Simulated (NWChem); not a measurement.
|  | SMILES | formula | geometry optimised at |
|---|---|---|---|
| A | CO[Se]C | C2H6OSe | B3LYP/6-31G* (spherical d) |
| B | C(CO)[SeH] | C2H6OSe | B3LYP/6-31G* (spherical d) |
| C | C1[SiH2]C(F)=C1 | C3H5FSi | PBE0/def2-SVP |
| D | CC[Se]O | C2H6OSe | B3LYP/6-31G* (spherical d) |

**Question.** Rank by dipole moment, lowest first, as NWChem gives it at PBE/def2-TZVP. Flexible species stand in one conformer each, which need not be the lowest.

**Answer.** C (1.37 D), A (1.79 D), D (2.05 D), B (2.44 D)
